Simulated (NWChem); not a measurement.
```csv
,SMILES,formula,geometry optimised at
A,C[O][Sb]([Cl])[Cl],CH3Cl2OSb,PBE0/def2-SVP
B,[Si](S)N,"SiNH3S, singlet",PBE0/def2-SVP
C,[F][Zn][F],ZnF2,PBE0/def2-SVP
D,[Br][Zn][F],ZnBrF,PBE0/def2-SVP
```

Problem. Rank by vertical ionisation energy (ΔSCF), lowest first, as NWChem gives it at PBE0/def2-SVP; def2 core potentials past Kr. Flexible species stand in one conformer each, which need not be the lowest.

Solution. B (8.78 eV), A (10.36 eV), D (11.26 eV), C (12.76 eV)
